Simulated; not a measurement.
All-electron atom: Be3+ in 2s1 (not the ground configuration). All-electron calculation, scalar-relativistic Kohn-Sham, revPBE, spin-polarised, spherical densities, finite nucleus; open shells are filled with parallel spins first; Fermi nuclear charge, rms radius 2.519 fm. Program: a radial shooting solver on a logarithmic mesh with Libxc functionals.

Normalised radial functions P(r) = r R(r), r in bohr:

```
   r/bohr * 2s up (the largest magnitude, 0.889, reaches the edge; | marks zero)
  0.02691                             |   *
  0.02963                             |    *
  0.03235                             |    *
  0.03561                             |    *
   0.0392                             |     *
  0.04315                             |     *
   0.0475                             |      *
  0.05228                             |      *
  0.05709                             |       *
  0.06284                             |       *
  0.06917                             |        *
  0.07614                             |         *
  0.08382                             |         *
  0.09226                             |          *
   0.1016                             |          *
   0.1109                             |           *
   0.1221                             |           *
   0.1344                             |            *
   0.1479                             |            *
   0.1628                             |             *
   0.1792                             |             *
   0.1957                             |             *
   0.2154                             |            *
   0.2371                             |            *
    0.261                             |           *
   0.2873                             |          *
   0.3163                             |         *
   0.3454                             |        *
   0.3802                             |      *
   0.4185                             |   *
   0.4606                             | *
   0.5071                            *|
   0.5582                         *   |
   0.6095                     *       |
   0.6709                  *          |
   0.7385              *              |
   0.8129           *                 |
   0.8948        *                    |
    0.985     *                       |
    1.084   *                         |
    1.184  *                          |
    1.303  *                          |
    1.435   *                         |
    1.579    *                        |
    1.738      *                      |
    1.913         *                   |
    2.089            *                |
      2.3               *             |
    2.532                  *          |
    2.787                     *       |
    3.068                       *     |
    3.377                         *   |
    3.687                           * |
    4.059                            *|
    4.468                            *|
    4.918                             *
```

2s up: eigenvalue -49.748 eV, 1 radial node at r = 0.488 bohr, <r> = 1.47 bohr, 90 % of the charge inside 2.23 bohr.

Run time: the calculation behind this took 0.08 s of wall time on one thread (processor not recorded).
